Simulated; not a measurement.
All-electron atom: Nb XXVI in [Ne] 3s2 3p3.75 3d0.25 (fractional occupations, a model configuration). All-electron calculation, scalar-relativistic Kohn-Sham, SCAN, spin-polarised, spherical densities, finite nucleus; open shells are filled with parallel spins first (spin-orbit coupling, left out, can overturn this in heavy ions); meta-GGA in the generalised Kohn-Sham scheme; Fermi nuclear charge, rms radius 4.324 fm. Program: a radial shooting solver on a logarithmic mesh with Libxc functionals.

Normalised radial functions P(r) = r R(r), r in bohr:

```
   r/bohr * 3s up (the largest magnitude, 1.8, reaches the edge; | marks zero)
 0.001373                             | *
 0.001703                             | *
 0.002131                             |  *
 0.002645                             |  *
 0.003309                             |   *
 0.004107                             |    *
 0.005138                             |     *
 0.006377                             |     *
 0.007978                             |      *
 0.009901                             |       *
  0.01239                             |        *
   0.0155                             |         *
  0.01923                             |        *
  0.02406                             |        *
  0.02986                             |      *
  0.03736                             |   *
  0.04637                             *
  0.05801                        *    |
    0.072                  *          |
  0.09007              *              |
   0.1118             *               |
   0.1399                 *           |
   0.1736                         *   |
   0.2172                             |       *
   0.2695                             |                   *
   0.3372                             |                          *
   0.4185                             |                         *
   0.5236                             |                  *
   0.6498                             |         *
   0.8129                             |   *
    1.009                             |*
    1.262                             *
```

3s up: eigenvalue -1373.4 eV, 2 radial nodes at r = 0.0459, 0.188 bohr, <r> = 0.391 bohr, 90 % of the charge inside 0.568 bohr.

Timing: the calculation behind this took 0.14 s on one thread (processor not recorded).
